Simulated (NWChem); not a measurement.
|  | SMILES | formula | geometry optimised at |
|---|---|---|---|
| A | C[N](C)[AlH2] | C2H8AlN | PBE-D3(BJ)/def2-SVP |
| B | [F][Pb][I] | PbIF, singlet | PBE0/def2-SVP |
| C | [F][Pb][Br] | PbBrF, singlet | PBE0/def2-SVP |
| D | [OH][Al]([SH])[SH] | AlH3S2O | PBE0/def2-SVP |

Rank by vertical ionisation energy (ΔSCF), lowest first, as NWChem gives it at B3LYP/def2-SVP; def2 core potentials past Kr. Flexible species stand in one conformer each, which need not be the lowest.

A (8.38 eV), B (9.49 eV), D (9.78 eV), C (10.11 eV)
